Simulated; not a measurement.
`CC(C)[SiH]` + H–F → `F[SiH]` + `CCC` at 400 K and 1 bar (ligand exchange at the Si–C bond).

Computed with an electronic-structure code on PBE0-D4/def2-TZVP structures; ΔE is electronic, products minus reactants. CCSD(T)/CBS is the MP2 limit (def2-TZVPP, def2-QZVPP) plus CCSD(T) − MP2 in def2-TZVPP, frozen cores. This one scheme is used for every species.

```json
{"species": "`CC(C)[SiH]`", "CCSD(T)/CBS energy (Eh)": "-407.98328", "H − E (kJ/mol)": "290.8", "S (J/(mol·K))": "339.2"}
{"species": "H–F", "CCSD(T)/CBS energy (Eh)": "-100.39570", "H − E (kJ/mol)": "36.5", "S (J/(mol·K))": "182.2"}
{"species": "`F[SiH]`", "CCSD(T)/CBS energy (Eh)": "-389.46371", "H − E (kJ/mol)": "36.4", "S (J/(mol·K))": "250.8"}
{"species": "`CCC`", "CCSD(T)/CBS energy (Eh)": "-118.98051", "H − E (kJ/mol)": "294.1", "S (J/(mol·K))": "291.8"}
```

H − E and S are ideal-gas, rigid-rotor, harmonic terms from PBE0-D4/def2-TZVP, for one conformer and one mirror image of each species. 1 Eh = 2625.50 kJ/mol, R = 8.31446 J/(mol·K).

Q: By hand: ΔE, ΔH, ΔS and ΔG.

A: ΔE = (-389.46371) + (-118.98051) − (-407.98328) − (-100.39570) = -0.06524 Eh = -171.3 kJ/mol. Δ(H − E) = 36.4 + 294.1 − 290.8 − 36.5 = 3.2, so ΔH = -168.1 kJ/mol. ΔS = 250.8 + 291.8 − 339.2 − 182.2 = 21.2 J/(mol·K). ΔG = -168.1 − 400 × (21.2)/1000 = -176.6 kJ/mol.

Q: By hand: the equilibrium constant, and the temperature at which ΔG would vanish if ΔH and ΔS stayed fixed.

A: log₁₀ K = −ΔG/(RT ln 10) = 23.1. ΔH and −TΔS have one sign here, so there is no such temperature.

ΔH outweighs TΔS. A doubt of 5 kJ/mol in ΔE shifts log₁₀ K by 0.7 here. Other conformers and mirror images would add mixing entropy, several J/(mol·K) or more a flexible species. These are equilibria of isolated gas molecules and say nothing of rates. Largest T1 diagnostic: 0.015 (customary marks: 0.02 for closed shells, 0.045 for open ones).

Wall-clock times of runs on species here (2 to 12 atoms): PBE0-D4/def2-TZVPP single point (4 runs), 0.15 to 4.6 s each; CCSD(T)/def2-QZVPP single point (2 runs), 0.75 to 4.4 s each; PBE0-D4/def2-TZVP relaxation (4 runs), 0.76 to 36 s each; CCSD(T)/def2-TZVPP single point (4 runs), 0.25 s to 10 min each; MP2/def2-QZVPP single point (2 runs), 22 to 51 s each; PBE0-D4/def2-TZVP vibrational analysis (4 runs), 1.2 s to 3.9 min each. They ran on 2 threads (processor not recorded). The program was a development build.
